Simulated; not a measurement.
The plutonium ion Pu2+, configuration [Xe] 4f14 5d10 5f6 6p6 7p2 (not the ground configuration).

Method: non-relativistic Kohn-Sham, LDA (Slater exchange, VWN5 correlation), spin-unpolarised, spherical densities, point nucleus; relativity is left out, which matters for an element this heavy; computed with a radial shooting solver on a logarithmic mesh with Libxc functionals.

Energy parts (eV):
| part | energy |
|---|---|
| total | -734681.43 |
| kinetic | 734482.07 |
| electron-nucleus | -1741221.52 |
| Hartree | 284023.51 |
| exchange-correlation | -11965.49 |

Orbitals (lengths in bohr, moments of r in powers of bohr; <r^-3> diverges for s and p1/2):
orbital  occ.  eigenvalue (eV)  <r^-3>   <1/r>      <r^2>
1s          2        -105008.1       -   93.40  0.0003459
2s          2        -18310.55       -   22.17   0.005302
2p          6        -17733.49   30080   22.22   0.003889
3s          2        -4661.214       -   8.743    0.03185
3p          6        -4376.695    6839   8.712    0.02901
3d         10        -3843.438    1248   8.667    0.02190
4s          2        -1202.768       -   3.973     0.1423
4p          6        -1070.459    1782   3.900     0.1425
4d         10        -823.0281   299.4   3.754     0.1406
4f         14        -479.1620   77.91   3.526     0.1307
5s          2        -278.8311       -   1.860     0.5952
5p          6        -226.9168   434.6   1.770     0.6477
5d         10        -135.8238   60.87   1.569     0.8038
6s          0         -58.1281       -  0.8044      2.866
6p          6         -43.1515   74.00  0.7212      3.532
5f          6         -32.5984   8.300   1.104      1.675
6d          0         -21.2291   6.775  0.5352      6.341
7p          2         -13.0176   13.31  0.3054      18.70
6f          0          -6.6824  0.3543  0.2499      27.22

The highest occupied level is 7p at -13.018 eV. The configuration is held as typed, so some empty levels lie below it. Virial ratio -V/T = 2.00027.

Time and hardware: the run behind this took 0.13 s of wall time on one thread (processor not recorded).
